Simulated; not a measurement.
Relaxation of disilylmethane (intended: SMILES [SiH3]C[SiH3]; flat 2D drawing taken as the geometry; pre-relaxed with B3LYP (VWN5)/def2-TZVP). Method: frozen-core MP2/def2-TZVP, restricted.

Input:
```yaml
crystal:
  periodic: [false, false, false]
  atoms:
    - { symbol: Si, position_ang: [2.018092, -0.000152, 0.0] }
    - { symbol: C, position_ang: [-0.000092, -0.000014, 0.0] }
    - { symbol: Si, position_ang: [-2.018073, 0.000219, 0.0] }
    - { symbol: H, position_ang: [3.545642, -0.000247, 0.0] }
    - { symbol: H, position_ang: [1.983308, -1.509629, 0.0] }
    - { symbol: H, position_ang: [1.98356, 1.509333, 0.0] }
    - { symbol: H, position_ang: [0.000179, 1.058096, 0.0] }
    - { symbol: H, position_ang: [-0.000004, -1.058132, 0.0] }
    - { symbol: H, position_ang: [-3.545641, 0.000416, 0.0] }
    - { symbol: H, position_ang: [-1.98353, -1.509306, 0.0] }
    - { symbol: H, position_ang: [-1.983441, 1.509716, 0.0] }
basis:
  gaussian: { orbitals: def2-TZVP }
correlation:
  method: mp2
scf:
  omitted_lower_state_checks: [cluster_reference, increment]
magnetization:
  spin_polarized: false
relax:
  f_tol: 0.004
  max_steps: 150
  escape_saddle: false
```

Output:

```
[...]
these checks for a lower state are left out or cut short: cluster_reference, increment
integrals: 0.16 GiB planned
1141 factors; integrals over basis functions are off by at most 5.1e-4 eV
mean field: 0.52 GiB planned
mean field evaluation 1: about -16869.3647 eV, gradient 3.2e1 eV
mean field evaluation 2: about -16869.5900 eV, gradient 3.2e1 eV
mean field evaluation 4: about -16872.5959 eV, gradient 3.8e0 eV
mean field evaluation 8: about -16872.6635 eV, gradient 1.4e-1 eV
mean field -16872.66368419 eV, -620.0589536920 hartree, gradient 3.2e-6 eV, S^2 0.000000; 0 other end points of the search recorded, 0 dependent functions left out
11 core orbitals not correlated
reference -16872.66368419 eV, -620.0589536920 hartree; 10, 10 occupied and 132, 132 virtual orbitals, 1141 factors
densities: 0.53 GiB planned
second order -12.43874771 eV of doubles, -0.00000000 eV of singles
the calculation of the forces begins
mean field evaluation 16: about -16872.3773 eV, gradient 1.3e0 eV
relax step   1: F+E_penalty+E_count = -16885.10243191 eV  Δ(F+E_penalty+E_count) = +0.000e0 eV  max|allowed force component| = 1.788e-1 eV/Å  Δτ_max = 0.0000 Å  (67 SCF iters, accepted)
these checks for a lower state are left out or cut short: starts, cluster_reference, orbital_swaps, neighbouring_geometries, increment
integrals: 0.16 GiB planned
1141 factors; integrals over basis functions are off by at most 5.0e-4 eV
mean field: 0.52 GiB planned
mean field -16872.67230489 eV, -620.0592704965 hartree, gradient 6.2e-6 eV, S^2 0.000000; 0 other end points of the search recorded, 0 dependent functions left out
11 core orbitals not correlated
reference -16872.67230489 eV, -620.0592704965 hartree; 10, 10 occupied and 132, 132 virtual orbitals, 1141 factors
densities: 0.53 GiB planned
second order -12.43537815 eV of doubles, -0.00000000 eV of singles
the calculation of the forces begins
relax step   2: F+E_penalty+E_count = -16885.10768303 eV  Δ(F+E_penalty+E_count) = -5.251e-3 eV  max|allowed force component| = 1.015e-1 eV/Å  Δτ_max = 0.0196 Å  (61 SCF iters, accepted)
these checks for a lower state are left out or cut short: starts, cluster_reference, orbital_swaps, neighbouring_geometries, increment
integrals: 0.16 GiB planned
1141 factors; integrals over basis functions are off by at most 5.0e-4 eV
mean field: 0.52 GiB planned
mean field evaluation 32: about -16872.6755 eV, gradient 1.3e0 eV
mean field -16872.68044782 eV, -620.0595697439 hartree, gradient 6.2e-6 eV, S^2 0.000000; 0 other end points of the search recorded, 0 dependent functions left out
11 core orbitals not correlated
reference -16872.68044782 eV, -620.0595697439 hartree; 10, 10 occupied and 132, 132 virtual orbitals, 1141 factors
densities: 0.53 GiB planned
second order -12.42851702 eV of doubles, -0.00000000 eV of singles
the calculation of the forces begins
relax step   3: F+E_penalty+E_count = -16885.10896484 eV  Δ(F+E_penalty+E_count) = -1.282e-3 eV  max|allowed force component| = 6.822e-2 eV/Å  Δτ_max = 0.0080 Å  (62 SCF iters, accepted)
these checks for a lower state are left out or cut short: starts, cluster_reference, orbital_swaps, neighbouring_geometries, increment
integrals: 0.16 GiB planned
1141 factors; integrals over basis functions are off by at most 5.0e-4 eV
mean field: 0.52 GiB planned
mean field -16872.68396226 eV, -620.0596988971 hartree, gradient 6.2e-6 eV, S^2 0.000000; 0 other end points of the search recorded, 0 dependent functions left out
11 core orbitals not correlated
reference -16872.68396226 eV, -620.0596988971 hartree; 10, 10 occupied and 132, 132 virtual orbitals, 1141 factors
densities: 0.54 GiB planned
second order -12.42526378 eV of doubles, -0.00000000 eV of singles
the calculation of the forces begins
relax step   4: F+E_penalty+E_count = -16885.10922605 eV  Δ(F+E_penalty+E_count) = -2.612e-4 eV  max|allowed force component| = 1.849e-2 eV/Å  Δτ_max = 0.0038 Å  (61 SCF iters, accepted)
these checks for a lower state are left out or cut short: starts, cluster_reference, orbital_swaps, neighbouring_geometries, increment
integrals: 0.16 GiB planned
1141 factors; integrals over basis functions are off by at most 5.0e-4 eV
mean field: 0.52 GiB planned
mean field -16872.68460647 eV, -620.0597225713 hartree, gradient 6.2e-6 eV, S^2 0.000000; 0 other end points of the search recorded, 0 dependent functions left out
11 core orbitals not correlated
reference -16872.68460647 eV, -620.0597225713 hartree; 10, 10 occupied and 132, 132 virtual orbitals, 1141 factors
densities: 0.54 GiB planned
second order -12.42464116 eV of doubles, -0.00000000 eV of singles
the calculation of the forces begins
mean field evaluation 64: about -16872.3950 eV, gradient 1.3e0 eV
relax step   5: F+E_penalty+E_count = -16885.10924762 eV  Δ(F+E_penalty+E_count) = -2.158e-5 eV  max|allowed force component| = 2.149e-3 eV/Å  Δτ_max = 0.0010 Å  (61 SCF iters, accepted)
these checks for a lower state are left out or cut short: cluster_reference, increment
integrals: 0.16 GiB planned
1141 factors; integrals over basis functions are off by at most 5.0e-4 eV
mean field: 0.52 GiB planned
mean field -16872.68460647 eV, -620.0597225713 hartree, gradient 6.2e-6 eV, S^2 0.000000; 1 other end points of the search recorded, 0 dependent functions left out
11 core orbitals not correlated
reference -16872.68460647 eV, -620.0597225713 hartree; 10, 10 occupied and 132, 132 virtual orbitals, 1141 factors
densities: 0.54 GiB planned
second order -12.42464116 eV of doubles, -0.00000000 eV of singles
the calculation of the forces begins
Total energy: -16885.10924762 eV, -620.5163197121 hartree
Atom 0 at     1.997442    -0.000161    -0.000000 Å, force     0.000201     0.000261    -0.000000 eV/Å
Atom 1 at    -0.000169    -0.000019     0.000000 Å, force    -0.002149     0.000060     0.000000 eV/Å
Atom 2 at    -1.997446     0.000220    -0.000000 Å, force     0.000377    -0.000198     0.000000 eV/Å
Atom 3 at     3.517131    -0.000243    -0.000000 Å, force     0.000395    -0.000047    -0.000000 eV/Å
Atom 4 at     1.965675    -1.505851     0.000000 Å, force    -0.000172    -0.000315     0.000000 eV/Å
Atom 5 at     1.965849     1.505536    -0.000000 Å, force     0.000033     0.000331    -0.000000 eV/Å
Atom 6 at     0.000285     1.062341     0.000000 Å, force     0.000864     0.000864    -0.000000 eV/Å
Atom 7 at     0.000089    -1.062383    -0.000000 Å, force     0.000849    -0.000540    -0.000000 eV/Å
Atom 8 at    -3.517148     0.000429    -0.000000 Å, force    -0.000437    -0.000668    -0.000000 eV/Å
Atom 9 at    -1.965883    -1.505528     0.000000 Å, force    -0.000750    -0.000346    -0.000000 eV/Å
Atom 10 at    -1.965823     1.505958    -0.000000 Å, force     0.000789     0.000597    -0.000000 eV/Å
Dipole moment:     0.000579    -0.000018     0.000000 e Å
Checks for a lower state left out: cluster_reference, increment
```

Vibrations at the relaxed geometry, end of the output:

```
Atom 3 at     3.517130    -0.000243     0.000000 Å, force     0.000395    -0.000046    -0.000000 eV/Å
Atom 4 at     1.965675    -1.505851     0.000000 Å, force    -0.000172    -0.000314     0.000000 eV/Å
Atom 5 at     1.965849     1.505536     0.000000 Å, force     0.000033     0.000332     0.000000 eV/Å
Atom 6 at     0.000285     1.062341     0.000000 Å, force     0.000863     0.000866    -0.000000 eV/Å
Atom 7 at     0.000089    -1.062383     0.000000 Å, force     0.000849    -0.000539    -0.000000 eV/Å
Atom 8 at    -3.517148     0.000429     0.000000 Å, force    -0.000437    -0.000668     0.000000 eV/Å
Atom 9 at    -1.965883    -1.505528     0.000000 Å, force    -0.000750    -0.000345     0.000000 eV/Å
Atom 10 at    -1.965823     1.505958     0.000000 Å, force     0.000789     0.000597     0.000000 eV/Å
Dipole moment:     0.000579    -0.000018     0.000000 e Å
Vibrations: -1509.17 -1081.86 -986.13 -786.44 82.10 102.47 103.62 288.25 627.29 687.95 760.93 805.01 807.82 827.80 962.72 1199.36 1228.32 1391.50 1402.16 1960.39 1981.68 2097.87 2108.18 2116.62 2123.98 3245.72 3616.20 cm⁻¹, zero-point energy 1.892490 eV
Checks for a lower state left out: cluster_reference, increment
```

Outcome: the intended bonds are there; saddle of order 4, 1509i, 1082i, 986i, 786i cm⁻¹. The symmetry of the start probably held the run here. Following the imaginary modes down leads 205.8 kcal/mol lower, to a minimum (same bonds; C2v). Bonds are judged by distance (1.2 times the sum of covalent radii, 1.32 for bridging hydrogen, 1.5 where pieces are held stiffly; atoms across a flat four-ring of two O, N, S or halogen bridges, and doubly bridged s-block atoms, are not joined).
